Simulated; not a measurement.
Reaction (formal exchange of groups at a B–C bond): `COB(F)[CH2][AlH2]` + BH₃ → `BB(F)OC` + `[CH3][AlH2]`

Program: an electronic-structure code. Geometries: PBE0-D4/def2-TZVP. ΔE: electronic, gas phase. CBS: MP2 limit from def2 TZ/QZ plus the TZ coupled-cluster correction, frozen cores. This one scheme is used for every species. Functionals use def2-TZVPP. Each species was taken in one conformer, which may not be the lowest.

Task: Is it downhill or uphill in electronic energy at CCSD(T)/CBS, and by how much? (Best estimate.)

Result: Computed: Uphill: ΔE = +11.6 kcal/mol.

Task: What do these levels give: PBE-D4, PBE0-D4, B2PLYP, r2SCAN, PBE0, HF/def2-TZVPP, MP2/def2-TZVPP, SCS-MP2/def2-TZVPP, CCSD/def2-TZVPP, CCSD(T)/def2-TZVPP, HF/CBS(def2), CCSD/CBS(def2)? (An estimate is asked.)

Result: Computed: PBE-D4 9.4, PBE0-D4 10.6, B2PLYP 10.6, r2SCAN 10.7, PBE0 9.6, HF/def2-TZVPP 11.2, MP2/def2-TZVPP 13.1, SCS-MP2/def2-TZVPP 12.4, CCSD/def2-TZVPP 11.5, CCSD(T)/def2-TZVPP 11.8, HF/CBS(def2) 11.1, CCSD/CBS(def2) 11.4 kcal/mol.

Largest T1 diagnostic among the species: 0.013.

The D4 term adds +1.7 kcal/mol with B3LYP and +1.0 kcal/mol with PBE0; it sums over pairs of atoms, weighted by their polarisabilities, and B3LYP, whose exchange is more repulsive, gets the larger term. From PBE to PBE0 (25 % exact exchange), in def2-TZVPP and without D4, ΔE moves by +1.3 kcal/mol.

B3LYP here is the variant with VWN-RPA as its local correlation; programs differ in this.

Wall times of runs on species here (4 to 13 atoms): PBE-D4/def2-TZVPP single point (4 runs), 0.65 to 3.7 s each; CCSD(T)/def2-TZVPP single point (4 runs), 0.85 s to 18 min each. They ran on 2 to 4 threads of Arm Neoverse V1 (where recorded). Some hosts were shared, so the times are rough. The program was a development build.
